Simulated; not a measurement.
Values are calculated unless marked as measured or tabulated.
These are the eigenvalues of the occupied orbitals of an atom or ion with whole-number occupations (eV). Level of theory: non-relativistic Kohn-Sham, PBE, spin-polarised, spherical densities, point nucleus (a radial shooting solver on a logarithmic mesh with Libxc functionals).

1s down: -109809.4
1s up: -109809.4
2s up: -19263.64
2s down: -19263.57
2p up: -18666.99
2p down: -18666.95
3s up: -4970.519
3s down: -4969.542
3p up: -4675.986
3p down: -4675.089
3d up: -4125.678
3d down: -4125.021
4s up: -1328.453
4s down: -1328.097
4p up: -1190.432
4p down: -1190.049
4d up: -932.5708
4d down: -932.1037
4f up: -573.8158
4f down: -573.0646
5s up: -340.3712
5s down: -337.1037
5p up: -285.2606
5p down: -281.8574
5d up: -187.8639
5d down: -184.2288
6s up: -92.4917
6s down: -90.3744
6p up: -75.2903
6p down: -73.5835
5f up: -73.4144

Which element is it, and in what charge state? The configuration may be excited. Open shells, if any, are filled with parallel spins first.

Answer. Z = 96, curium, charge +5: Cm5+ in [Rn] 5f5. The list shows which subshells hold electrons but not how many an open one holds; the 1s level, -4035.4 hartree, gives Z - s = 89.8 by -(Z - s)^2/2, which with screening narrows Z to a few neighbours, and the depths of the outer levels then fix element, charge and occupations together.

The run behind this took 0.28 s of wall time on one thread (processor not recorded).
